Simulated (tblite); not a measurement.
Species: C6H11O2 (doublet state).
Atom-mapped SMILES: `[CH2:1][C@@H:2]([CH3:3])[C@H:4]([CH3:5])[C:6](=[O:7])[OH:8]` (hydrogens: H9, H10 on C1; H11 on C2; H12, H13, H14 on C3; H15 on C4; H16, H17, H18 on C5; H19 on O8)

Structure used (GFN2-xTB), in Å, numbered top down from 1:
```xyz
19
C6H11O2 angstrom
C     -0.8900   -1.0664   -1.6856
C     -0.7021    0.0357   -0.7349
C     -1.6687   -0.0551    0.4427
C      0.8007    0.0828   -0.2566
C      1.1766   -1.1247    0.5916
C      1.0134    1.3658    0.5029
O      1.0186    1.4935    1.6987
O      1.1691    2.4112   -0.3271
H     -0.4126   -1.0413   -2.6463
H     -1.4274   -1.9510   -1.4060
H     -0.8534    0.9928   -1.2562
H     -1.4259    0.6795    1.2060
H     -2.6834    0.1287    0.0970
H     -1.6365   -1.0439    0.8920
H      1.4159    0.1264   -1.1595
H      0.8715   -2.0404    0.0920
H      0.6963   -1.0639    1.5638
H      2.2525   -1.1511    0.7500
H      1.2758    3.2307    0.1810
```

Computed geometry: GFN2-xTB, gas phase. This method treats the open shell by occupation alone, without spin polarisation.

Take the most abundant isotopes and a rigid rotor. The values belong to one conformer with, in the numbering `[CH2:1][C@@H:2]([CH3:3])[C@H:4]([CH3:5])[C:6](=[O:7])[OH:8]`, H–C1–C2–C3 169° and -17°, C1–C2–C4–C5 -68°, C2–C4–C6–O7 99°, C4–C6–O8–H 178°.

(1) What are A, B and C (MHz)?

(2) What kind of rotor is it?

(3) Is it planar, by Δ = Ic − Ia − Ib?

(4) Give the other two planar moments, Paa and Pbb, and the rms extents of the mass along the axes.

(5) Estimate the classical rotational partition function at 10 K, 25 K and 50 K.

Results:

(1) Ia = 172.17, Ib = 344.02, Ic = 363.51 u·Å²; 505379 MHz·u·Å²/I gives A = 2935, B = 1469, C = 1390 MHz.

(2) An asymmetric top: κ = (2 × 1469 − 2935 − 1390)/(2935 − 1390) = -0.90.

(3) Not planar: Δ = Ic − Ia − Ib = -152.68 u·Å². For a rigid frame Δ = −2 Σ m c², so Σ m c² = 76.34 u·Å² lies off the ab plane: 19.32 from hydrogen and 57.02 from heavier atoms. The atom farthest from that plane is 2.07 Å away.

(4) Paa = Σ m a² = (Ib + Ic − Ia)/2 = 267.68 and Pbb = Σ m b² = (Ia + Ic − Ib)/2 = 95.83 u·Å². With the mass M = 115.08 u, the rms extents √(P/M) along a, b and c are 1.53, 0.91, 0.81 Å.

(5) Point group C1, symmetry number σ = 1; q = (√π/σ)·√((kT/h)³/(ABC)), k/h = 20836.6 MHz/K: 2180 at 10 K, 8610 at 25 K, 24300 at 50 K.

For this open shell read J as N, the rotation without spin; fine and hyperfine splittings come on top. Its GFN2-xTB frequencies are all real (lowest 30 cm⁻¹). No vibrational averaging or centrifugal distortion is included, and the geometry carries the error of its method.

Wall time of the runs with 19 atoms in the input: GFN2-xTB geometry optimisation, 0.6 s; GFN2-xTB harmonic vibrations run, 0.9 s. They ran on one thread of Arm Neoverse N1. This isn't a like-for-like benchmark. The hosts were shared with other jobs.
